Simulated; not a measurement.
Results of a calculation; reference values are marked as such.
Sg I, configuration [Rn] 5f13 6d4 7s1 7p2 (not the ground configuration). Code: a radial shooting solver on a logarithmic mesh with Libxc functionals. Model: scalar-relativistic Kohn-Sham, PBE, spin-polarised, spherical densities, finite nucleus; open shells are filled with parallel spins first (spin-orbit coupling, left out, can overturn this in heavy ions); Fermi nuclear charge, rms radius 5.97 fm (estimated from 0.836 A^(1/3) + 0.57 fm).

X-ray form factor f0, the Fourier transform of the density (f0(0) = 106):

sin(theta)/lambda (1/angstrom)  f0 (electrons)
0.05                                   104.256
0.1                                    100.181
0.15                                    95.380
0.2                                     90.489
0.25                                    85.662
0.3                                     80.970
0.4                                     72.273
0.5                                     64.769
0.6                                     58.481
0.8                                     48.807
1                                       41.805
1.25                                    35.364
1.5                                     30.368
2                                       22.535

Run time: the run behind this needed 0.43 s on one thread (processor not recorded).
